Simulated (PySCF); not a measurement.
C2H, charge -1, singlet, at a GFN2-xTB geometry. The basis has no diffuse functions, so this anion's orbital energies depend strongly on it, above all that of the unbound LUMO, and the HOMO-LUMO gap is no physical excitation or fundamental gap.

PySCF was given this input:
```python
from pyscf import gto, scf, dft

mol = gto.M(
    atom='''
C    -0.000000   -0.000000   -0.479965
C     0.000000    0.000000    0.746059
H    -0.000000   -0.000000   -1.596566
''',
    basis='cc-pvdz',
    charge=-1,
    spin=0,
    verbose=4,
)

mf = dft.RKS(mol)
mf.xc = 'camb3lyp'
mf.kernel()
mf.analyze()
```

Q: What is the computed nuclear repulsion energy (PySCF with CAMB3LYP/cc-pVDZ)?

A: 19.7372 Eh

Q: Predict the HOMO-LUMO gap from CAMB3LYP/cc-pVDZ.

A: 10.19 eV

Q: Estimate the number of basis functions that CAMB3LYP/cc-pVDZ returns for this input.

A: 33

Q: Predict the total energy from CAMB3LYP/cc-pVDZ.

A: -76.6517 Eh

Q: Estimate the HOMO energy that CAMB3LYP/cc-pVDZ returns for this input.

A: -1.19 eV
